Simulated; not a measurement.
Lr V, 99 electrons, occupied as [Rn] 5f12.5 7s0.5 (fractional occupations, a model configuration).

All-electron calculation, Dirac Kohn-Sham, PBE, spin-unpolarised, spherical densities, point nucleus; open shells are shared between the two j in proportion to 2j + 1. Program: a radial shooting solver on a logarithmic mesh with Libxc functionals.

Energy parts (eV):
total: -1028098.56
kinetic: 1367421.11
electron-nucleus: -2750946.39
Hartree: 371582.29
exchange-correlation: -16155.57

Orbitals (lengths in bohr, moments of r in powers of bohr; r(max) is where P^2 peaks):
| orbital | occ. | eigenvalue (eV) | r(max) | <r^2> | <r> |
|---|---|---|---|---|---|
| 1s1/2 | 2 | -153896.7 | 0.006450 | 0.0001856 | 0.01138 |
| 2s1/2 | 2 | -30101.98 | 0.04032 | 0.002683 | 0.04689 |
| 2p1/2 | 2 | -29102.46 | 0.02769 | 0.001798 | 0.03730 |
| 2p3/2 | 4 | -22256.28 | 0.03820 | 0.002953 | 0.04918 |
| 3s1/2 | 2 | -7895.083 | 0.1148 | 0.01752 | 0.1231 |
| 3p1/2 | 2 | -7446.348 | 0.1056 | 0.01556 | 0.1149 |
| 3p3/2 | 4 | -5822.437 | 0.1261 | 0.02157 | 0.1361 |
| 3d3/2 | 4 | -5156.006 | 0.09608 | 0.01595 | 0.1165 |
| 3d5/2 | 6 | -4852.598 | 0.1013 | 0.01750 | 0.1225 |
| 4s1/2 | 2 | -2173.594 | 0.2545 | 0.07952 | 0.2651 |
| 4p1/2 | 2 | -1966.034 | 0.2497 | 0.07830 | 0.2619 |
| 4p3/2 | 4 | -1519.310 | 0.2882 | 0.1035 | 0.3018 |
| 4d3/2 | 4 | -1203.816 | 0.2746 | 0.1000 | 0.2947 |
| 4d5/2 | 6 | -1126.227 | 0.2850 | 0.1075 | 0.3059 |
| 4f5/2 | 6 | -710.5858 | 0.2364 | 0.09570 | 0.2873 |
| 4f7/2 | 8 | -688.6539 | 0.2409 | 0.09911 | 0.2926 |
| 5s1/2 | 2 | -545.9841 | 0.5146 | 0.3200 | 0.5348 |
| 5p1/2 | 2 | -459.2261 | 0.5241 | 0.3394 | 0.5495 |
| 5p3/2 | 4 | -340.3543 | 0.5996 | 0.4486 | 0.6321 |
| 5d3/2 | 4 | -216.3052 | 0.6302 | 0.5321 | 0.6846 |
| 5d5/2 | 6 | -198.8737 | 0.6532 | 0.5752 | 0.7119 |
| 5f5/2 | 5.35714 | -60.0937 | 0.7495 | 1.027 | 0.9297 |
| 5f7/2 | 7.14286 | -57.2394 | 0.7648 | 1.085 | 0.9547 |
| 6s1/2 | 2 | -116.2777 | 1.063 | 1.478 | 1.151 |
| 6p1/2 | 2 | -89.0630 | 1.141 | 1.778 | 1.260 |
| 6p3/2 | 4 | -68.4782 | 1.342 | 2.494 | 1.493 |
| 7s1/2 | 0.5 | -36.8035 | 2.409 | 7.442 | 2.592 |

The highest occupied level is 7s1/2 at -36.804 eV. The density falls to 0.001 e/bohr^3 at r = 3.45 bohr. Summed over all electrons, <r^2> = 45.64 bohr^2, which gives a Langevin (diamagnetic) susceptibility term of -36.1 x 10^-6 cm^3/mol.

Cost: the run behind this took 0.21 s on one thread (processor not recorded).
